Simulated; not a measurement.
Born–Oppenheimer molecular dynamics of BrCl2H7Si3 (13 atoms, charge 0, multiplicity 1). It starts at the highest image of a converged band, a first-order saddle point between two minima.

All numbers below come from RKS PBE/def2-SVP.

| Quantity | Value |
| --- | --- |
| ensemble | NVE (velocity Verlet) |
| time step | 0.5 fs |
| steps asked | 200 |
| starting velocities drawn for | 300 K |
| seed | 4857 |

Frames 0.5 fs apart, positions in Å, forces in eV/Å.

Velocities at 50 fs (Å/ps):

```
Si -0.17 -1.46 0.47
Cl 2.46 2.02 2.22
Si 0.45 -0.41 -1.05
H -0.22 -6.72 -13.27
H -5.39 -3.49 -3.46
H 0.78 -6.53 15.15
Si -0.96 0.73 -0.20
H 4.08 -6.53 -14.15
H 7.10 2.71 3.66
H -4.28 8.91 -4.28
Cl 0.84 -0.05 -1.74
Br -1.07 -0.30 0.04
H -14.30 -1.99 18.49
```

```xyz
13
Properties=species:S:1:pos:R:3:forces:R:3 time_fs=50 energy_less_start_eV=0.299 T=90
Si -0.209 0.048 -0.229 -0.52 -0.24 -0.18
Cl 0.349 0.521 2.204 0.13 0.20 -0.01
Si 2.034 -0.373 -0.718 0.74 0.80 -0.11
H 2.434 -1.746 -0.265 -0.06 -0.06 -0.14
H 2.140 -0.106 -2.213 -0.05 -0.34 0.23
H 3.007 0.645 -0.136 -0.20 -0.21 0.17
Si -1.307 2.084 -0.767 0.22 -0.02 0.45
H -2.572 1.833 -1.544 0.28 -0.02 -0.27
H -1.776 2.808 0.485 0.35 -0.07 -0.21
H -0.143 2.795 -1.468 -0.58 0.05 0.02
Cl -0.647 -1.416 -1.783 -0.48 0.16 0.43
Br -2.407 -0.633 1.355 0.07 -0.10 -0.41
H -1.158 0.152 2.196 0.12 -0.15 0.02
13
Properties=species:S:1:pos:R:3:forces:R:3 time_fs=50.5 energy_less_start_eV=0.291 T=96
Si -0.210 0.048 -0.229 -0.51 -0.23 -0.17
Cl 0.350 0.522 2.205 0.08 0.18 -0.02
Si 2.035 -0.374 -0.719 0.74 0.78 -0.09
H 2.434 -1.749 -0.271 -0.07 -0.05 -0.13
H 2.137 -0.108 -2.214 -0.04 -0.32 0.25
H 3.007 0.641 -0.128 -0.21 -0.22 0.14
Si -1.308 2.085 -0.767 0.22 -0.01 0.42
H -2.569 1.830 -1.551 0.30 -0.01 -0.24
H -1.772 2.809 0.487 0.33 -0.08 -0.22
H -0.146 2.800 -1.470 -0.59 0.03 0.04
Cl -0.646 -1.416 -1.784 -0.48 0.16 0.43
Br -2.407 -0.633 1.355 0.08 -0.08 -0.38
H -1.165 0.151 2.205 0.15 -0.15 -0.02
13
Properties=species:S:1:pos:R:3:forces:R:3 time_fs=51 energy_less_start_eV=0.282 T=102
Si -0.210 0.047 -0.229 -0.49 -0.21 -0.16
Cl 0.351 0.523 2.206 0.03 0.16 -0.02
Si 2.035 -0.374 -0.719 0.73 0.74 -0.07
H 2.433 -1.753 -0.279 -0.07 -0.03 -0.13
H 2.134 -0.111 -2.215 -0.03 -0.30 0.25
H 3.006 0.637 -0.120 -0.21 -0.22 0.12
Si -1.308 2.085 -0.767 0.21 -0.02 0.39
H -2.566 1.827 -1.559 0.31 0.00 -0.20
H -1.767 2.810 0.488 0.31 -0.09 -0.23
H -0.150 2.804 -1.472 -0.58 0.02 0.04
Cl -0.646 -1.416 -1.785 -0.49 0.16 0.44
Br -2.408 -0.633 1.355 0.10 -0.07 -0.36
H -1.171 0.149 2.215 0.17 -0.15 -0.06
13
Properties=species:S:1:pos:R:3:forces:R:3 time_fs=51.5 energy_less_start_eV=0.272 T=109
Si -0.210 0.046 -0.228 -0.48 -0.19 -0.15
Cl 0.352 0.524 2.207 -0.02 0.15 -0.03
Si 2.035 -0.374 -0.720 0.72 0.70 -0.04
H 2.433 -1.756 -0.286 -0.08 -0.01 -0.13
H 2.131 -0.115 -2.215 -0.02 -0.28 0.24
H 3.006 0.633 -0.112 -0.21 -0.22 0.10
Si -1.308 2.085 -0.767 0.21 -0.04 0.35
H -2.562 1.823 -1.568 0.32 0.02 -0.16
H -1.761 2.811 0.488 0.29 -0.08 -0.22
H -0.156 2.809 -1.474 -0.56 0.02 0.04
Cl -0.646 -1.416 -1.786 -0.49 0.16 0.44
Br -2.408 -0.633 1.355 0.11 -0.06 -0.34
H -1.178 0.147 2.224 0.20 -0.15 -0.09
13
Properties=species:S:1:pos:R:3:forces:R:3 time_fs=52 energy_less_start_eV=0.261 T=117
Si -0.210 0.045 -0.228 -0.46 -0.18 -0.15
Cl 0.354 0.525 2.208 -0.06 0.13 -0.04
Si 2.036 -0.374 -0.720 0.70 0.64 -0.01
H 2.432 -1.760 -0.294 -0.08 0.01 -0.12
H 2.128 -0.119 -2.215 -0.01 -0.25 0.22
H 3.004 0.628 -0.103 -0.20 -0.20 0.08
Si -1.309 2.086 -0.767 0.20 -0.07 0.31
H -2.558 1.820 -1.577 0.32 0.03 -0.13
H -1.755 2.812 0.488 0.25 -0.08 -0.21
H -0.163 2.814 -1.476 -0.52 0.02 0.04
Cl -0.645 -1.416 -1.786 -0.50 0.16 0.44
Br -2.409 -0.634 1.355 0.13 -0.05 -0.31
H -1.183 0.145 2.233 0.22 -0.15 -0.13
13
Properties=species:S:1:pos:R:3:forces:R:3 time_fs=52.5 energy_less_start_eV=0.250 T=124
Si -0.210 0.044 -0.228 -0.44 -0.16 -0.14
Cl 0.355 0.526 2.209 -0.10 0.12 -0.04
Si 2.036 -0.374 -0.721 0.67 0.58 0.04
H 2.431 -1.764 -0.302 -0.09 0.02 -0.12
H 2.125 -0.124 -2.214 0.01 -0.22 0.19
H 3.002 0.622 -0.094 -0.18 -0.19 0.07
Si -1.309 2.086 -0.767 0.19 -0.11 0.27
H -2.552 1.817 -1.586 0.32 0.03 -0.09
H -1.748 2.812 0.488 0.22 -0.07 -0.18
H -0.171 2.818 -1.478 -0.48 0.03 0.02
Cl -0.645 -1.416 -1.787 -0.50 0.16 0.44
Br -2.409 -0.634 1.355 0.15 -0.04 -0.29
H -1.189 0.142 2.241 0.24 -0.15 -0.16
13
Properties=species:S:1:pos:R:3:forces:R:3 time_fs=53 energy_less_start_eV=0.240 T=132
Si -0.211 0.044 -0.228 -0.42 -0.14 -0.14
Cl 0.356 0.527 2.210 -0.14 0.10 -0.05
Si 2.037 -0.373 -0.721 0.63 0.51 0.08
H 2.430 -1.767 -0.310 -0.09 0.04 -0.11
H 2.122 -0.129 -2.213 0.02 -0.19 0.15
H 3.000 0.616 -0.085 -0.16 -0.17 0.06
Si -1.310 2.086 -0.767 0.18 -0.16 0.23
H -2.546 1.814 -1.595 0.31 0.04 -0.06
H -1.741 2.812 0.487 0.18 -0.05 -0.15
H -0.180 2.823 -1.480 -0.42 0.04 0.00
Cl -0.645 -1.416 -1.788 -0.51 0.16 0.45
Br -2.410 -0.634 1.355 0.16 -0.03 -0.27
H -1.193 0.139 2.249 0.26 -0.15 -0.19
13
Properties=species:S:1:pos:R:3:forces:R:3 time_fs=53.5 energy_less_start_eV=0.230 T=138
Si -0.211 0.043 -0.228 -0.40 -0.13 -0.14
Cl 0.357 0.528 2.212 -0.17 0.09 -0.05
Si 2.038 -0.373 -0.722 0.59 0.44 0.13
H 2.429 -1.771 -0.319 -0.10 0.05 -0.10
H 2.119 -0.135 -2.211 0.04 -0.16 0.10
H 2.998 0.610 -0.076 -0.13 -0.14 0.05
Si -1.310 2.087 -0.767 0.17 -0.21 0.18
H -2.539 1.811 -1.605 0.29 0.05 -0.03
H -1.733 2.812 0.486 0.14 -0.03 -0.11
H -0.191 2.828 -1.481 -0.36 0.05 -0.02
Cl -0.645 -1.416 -1.788 -0.51 0.16 0.45
Br -2.410 -0.634 1.355 0.18 -0.03 -0.25
H -1.197 0.136 2.257 0.27 -0.15 -0.22
13
Properties=species:S:1:pos:R:3:forces:R:3 time_fs=54 energy_less_start_eV=0.222 T=144
Si -0.211 0.042 -0.228 -0.38 -0.11 -0.14
Cl 0.359 0.529 2.213 -0.20 0.07 -0.05
Si 2.038 -0.373 -0.722 0.54 0.37 0.19
H 2.427 -1.774 -0.327 -0.10 0.06 -0.09
H 2.116 -0.141 -2.209 0.05 -0.12 0.05
H 2.995 0.603 -0.067 -0.10 -0.11 0.04
Si -1.310 2.087 -0.767 0.17 -0.27 0.14
H -2.532 1.808 -1.614 0.26 0.05 0.00
H -1.725 2.813 0.484 0.09 -0.01 -0.06
H -0.202 2.833 -1.483 -0.28 0.08 -0.05
Cl -0.645 -1.415 -1.789 -0.52 0.16 0.45
Br -2.411 -0.634 1.355 0.19 -0.02 -0.23
H -1.201 0.132 2.264 0.28 -0.15 -0.25
13
Properties=species:S:1:pos:R:3:forces:R:3 time_fs=54.5 energy_less_start_eV=0.216 T=148
Si -0.212 0.041 -0.227 -0.36 -0.10 -0.14
Cl 0.360 0.531 2.214 -0.23 0.06 -0.06
Si 2.039 -0.373 -0.723 0.49 0.29 0.24
H 2.425 -1.777 -0.336 -0.10 0.06 -0.07
H 2.114 -0.148 -2.207 0.07 -0.08 0.00
H 2.991 0.596 -0.057 -0.07 -0.08 0.04
Si -1.311 2.087 -0.767 0.16 -0.33 0.11
H -2.524 1.805 -1.624 0.23 0.05 0.02
H -1.717 2.813 0.482 0.05 0.01 -0.01
H -0.214 2.838 -1.485 -0.20 0.10 -0.08
Cl -0.644 -1.415 -1.790 -0.52 0.16 0.45
Br -2.411 -0.634 1.355 0.21 -0.01 -0.22
H -1.204 0.128 2.271 0.30 -0.14 -0.27
13
Properties=species:S:1:pos:R:3:forces:R:3 time_fs=55 energy_less_start_eV=0.212 T=151
Si -0.212 0.040 -0.227 -0.34 -0.09 -0.14
Cl 0.361 0.532 2.215 -0.26 0.05 -0.06
Si 2.040 -0.373 -0.723 0.43 0.22 0.29
H 2.423 -1.780 -0.346 -0.10 0.07 -0.06
H 2.111 -0.155 -2.205 0.08 -0.04 -0.06
H 2.988 0.589 -0.048 -0.03 -0.04 0.03
Si -1.311 2.088 -0.767 0.16 -0.39 0.07
H -2.515 1.803 -1.633 0.19 0.05 0.04
H -1.708 2.813 0.480 0.00 0.04 0.04
H -0.226 2.844 -1.487 -0.12 0.13 -0.11
Cl -0.644 -1.415 -1.790 -0.53 0.16 0.45
Br -2.412 -0.635 1.355 0.22 -0.01 -0.20
H -1.206 0.124 2.277 0.31 -0.14 -0.29
13
Properties=species:S:1:pos:R:3:forces:R:3 time_fs=55.5 energy_less_start_eV=0.210 T=153
Si -0.213 0.039 -0.227 -0.32 -0.07 -0.15
Cl 0.362 0.533 2.216 -0.28 0.04 -0.06
Si 2.040 -0.372 -0.724 0.38 0.14 0.33
H 2.421 -1.783 -0.355 -0.10 0.07 -0.04
H 2.109 -0.162 -2.204 0.09 -0.01 -0.11
H 2.985 0.582 -0.038 0.00 -0.01 0.03
Si -1.311 2.088 -0.767 0.16 -0.44 0.04
H -2.506 1.800 -1.643 0.15 0.05 0.06
H -1.700 2.813 0.479 -0.04 0.06 0.09
H -0.239 2.849 -1.489 -0.04 0.15 -0.14
Cl -0.644 -1.415 -1.791 -0.54 0.16 0.45
Br -2.412 -0.635 1.355 0.23 0.00 -0.19
H -1.207 0.119 2.282 0.31 -0.13 -0.31
```

Of the whole run (100 fs, mean temperature of the second half 175 K): The conserved energy stayed within 0.035 meV per atom of its start (net change 0.024 meV per atom), so the integration is sound. A run of 0.1 ps of so small a system gives no equilibrium averages. The orbitals stay closed-shell, which can raise the energy where a bond breaks towards radicals; this wasn't checked here.

The run took 8.2 min on 4 threads of Arm Neoverse V2, on a shared host, peak memory 0.29 GiB.
